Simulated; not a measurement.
Start from `B/C(O)=C/C` and change one atom or group to get `C/C=C(\O)Cl`.

PBE0-D4/def2-TZVP geometries, multiplicity 1. Each molecule was computed in one conformer, which needn't be the lowest.

```tsv
property	`B/C(O)=C/C`
size of the dipole moment (ωB97M-V/def2-TZVPP) / D	0.27
LUMO energy (PBE/def2-TZVPP) / eV	-2.79
HOMO–LUMO gap (B3LYP/def2-TZVPP) / eV	4.53
size of the dipole moment (B3LYP/def2-TZVPP) / D	0.39
HOMO–LUMO gap (PBE0/def2-TZVPP) / eV	4.93
HOMO–LUMO gap (PBE/def2-TZVPP) / eV	2.92
```

Problem. What does the change do to each property? (Best estimate.)

Solution. The calculation gave: 
| property | `C/C=C(\O)Cl` | shift |
| --- | --- | --- |
| size of the dipole moment (ωB97M-V/def2-TZVPP) / D | 0.52 | 0.25 |
| LUMO energy (PBE/def2-TZVPP) / eV | -0.44 | 2.35 |
| HOMO–LUMO gap (B3LYP/def2-TZVPP) / eV | 6.64 | 2.11 |
| size of the dipole moment (B3LYP/def2-TZVPP) / D | 0.52 | 0.13 |
| HOMO–LUMO gap (PBE0/def2-TZVPP) / eV | 7.17 | 2.24 |
| HOMO–LUMO gap (PBE/def2-TZVPP) / eV | 4.92 | 2.00 |

With PBE0 the HOMO rises by 0.26 eV and the LUMO rises by 2.49 eV, so the gap widens by about 2.23 eV. PBE moves the HOMO by 0.34 eV and ωB97M-V by 0.22 eV. Dipoles are sizes alone; their direction can turn.

B3LYP here is the variant with VWN-RPA as its local correlation; programs differ in this.

Positive LUMOs are unbound, so they and the gaps depend on the basis.

Wall times of runs on species here (10 to 12 atoms): PBE0-D4/def2-TZVPP single point (2 runs), 2.5 to 2.7 s each; wB97M-V/def2-TZVPP single point (2 runs), 9.5 to 11 s each; PBE0-D4/def2-TZVP relaxation (2 runs), 20 to 96 s each. They ran on 4 threads of Arm Neoverse V1. The hosts were shared, so the times are rough. The program was a development build.
